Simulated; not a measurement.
The numbers below are computed, except where a source is named.
Ar4+, configuration [Ne] 3s2 3p2 (the NIST ground configuration). Code: a radial shooting solver on a logarithmic mesh with Libxc functionals. Model: non-relativistic Kohn-Sham, Tao-Mo meta-GGA, spin-polarised, spherical densities, point nucleus; open shells are filled with parallel spins first; meta-GGA in the generalised Kohn-Sham scheme.

X-ray form factor f0, the Fourier transform of the density (f0(0) = 14):

| sin(theta)/lambda (1/angstrom) | f0 (electrons) |
|---|---|
| 0.05 | 13.833 |
| 0.1 | 13.360 |
| 0.15 | 12.655 |
| 0.2 | 11.816 |
| 0.25 | 10.939 |
| 0.3 | 10.102 |
| 0.4 | 8.696 |
| 0.5 | 7.667 |
| 0.6 | 6.882 |
| 0.8 | 5.574 |
| 1 | 4.394 |
| 1.25 | 3.202 |
| 1.5 | 2.394 |
| 2 | 1.600 |

Cost: the calculation behind this took 0.16 s on one thread of Arm Neoverse N1. The host was shared with other jobs, which can slow a run.
